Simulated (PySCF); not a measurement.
# Calculated properties of `[GeH3][GeH3]`

Species: Ge2H6.
SMILES with atom numbers: `[GeH3:1][GeH3:2]` (hydrogens: H3, H4, H5 on Ge1; H6, H7, H8 on Ge2)

From PBE0-D3(BJ)/def2-SVP geometry optimisation, gas phase (PySCF):

| Quantity | Value |
| --- | --- |
| Point group | D3 |
| Rotational constants A, B, C | 40.078, 2.092, 2.092 GHz |

From CAM-B3LYP/def2-SVPD ground state, ΔSCF and vertical TDDFT (core frozen in the response) (PySCF):

| Item | Value |
| --- | --- |
| Dipole moment | 0.00 D |
| HOMO energy | -9.43 eV |
| LUMO energy | 0.70 eV |
| HOMO–LUMO gap | 10.13 eV |
| Lowest singlet excitation | 7.28 eV (170 nm, f = 0.000) |
| Strongest line among the 10 lowest singlet transitions | S2 at 7.53 eV (165 nm, f = 0.700) |
| Lowest triplet excitation (Tamm–Dancoff) | 6.47 eV |
| Static isotropic polarisability | 69.2 au |
| Vertical ionisation energy | 10.36 eV |
| Electronic spatial extent ⟨r²⟩ about the centre of nuclear charge | 535 bohr² |

**B3LYP/pcSseg-2 ground state and GIAO shieldings, non-relativistic (PySCF)**

| Property | Result |
| --- | --- |
| 1H chemical shifts (computed TMS as zero) by class | 3.65 (H3/H4/H5/H6/H7/H8) ppm |
| Isotropic shieldings of nuclei other than C and H, by class | 1621 (Ge1/Ge2) ppm |

Monoisotopic mass (most abundant isotopes): 153.8893 u.

The 10 singlets span 7.28 to 8.52 eV, and their oscillator strengths add up to 0.95. The largest Löwdin shares of the HOMO are 0.35 on Ge1 and 0.35 on Ge2. The vertical singlet–triplet gap S1 − T1 is 0.81 eV (TDDFT singlet less Tamm–Dancoff triplet; S1: HOMO→LUMO+1, weight 0.98; T1: HOMO→LUMO, weight 0.88). With B = h/(8π²I), that is 505.379 GHz u Å² over I, the principal moments of inertia are 12.6, 241.6 and 241.6 u Å² (most abundant isotopes). The principal polarisabilities are 61.9, 61.9 and 83.7 au; their mean is the isotropic value. Point group D3 forbids a permanent dipole, so the rigid molecule has no electric-dipole pure rotational spectrum. S1 lies 2.85 eV below the HOMO–LUMO gap; its leading configuration is HOMO→LUMO+1, weight 0.98. The rotational constants are those of a prolate symmetric top.

The calculation is non-relativistic and has no spin–orbit coupling, an omission that weighs most on germanium. Atoms bound to Ge lack the heavy atom's spin–orbit term in their shielding, so their NMR values are less reliable.

Wall-clock times with 8 atoms in the input: B3LYP/pcSseg-2 NMR shielding, 16 s; TDDFT CAM-B3LYP/def2-SVPD, 16 s; PBE0-D3(BJ)/def2-SVP geometry optimisation, 16 s. They ran on one thread (processor not recorded). This isn't a like-for-like benchmark.
